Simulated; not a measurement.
CH, charge +1, singlet, at a GFN2-xTB geometry (a state made from the parent by changing its charge); the program with PBE0/def2-TZVP.

The program was given this input:
Input:
```yaml
crystal:
  periodic: [false, false, false]
  atoms:
    - {symbol: C, position_ang: [-0.00000000, -0.00000000, -0.17146200]}
    - {symbol: H, position_ang: [0.00000000, 0.00000000, 1.02877202]}
basis:
  gaussian:
    orbitals: def2-TZVP
hamiltonian:
  xc: pbe0
total_charge: 1
```

The log (banner, timings and long lists left out):

```
Functional definition: PBE0
224 factors; their error is unknown
mean field evaluation 1: about -1034.5987 eV, gradient 1.2e1 eV
mean field evaluation 2: about -1034.8640 eV, gradient 5.2e0 eV
mean field evaluation 4: about -1034.9385 eV, gradient 2.7e-2 eV
mean field evaluation 8: about -1034.9236 eV, gradient 4.3e-3 eV
mean field -1034.92357680 eV, -38.0327399511 hartree, gradient 1.2e-5 eV, S^2 0.000000; 0 other end points of the search recorded, 0 dependent functions left out
reference -1034.92359421 eV, -38.0327405908 hartree; 3, 3 occupied and 34, 34 virtual orbitals, 224 factors
Total energy: -1034.92359421 eV, -38.0327405908 hartree
```
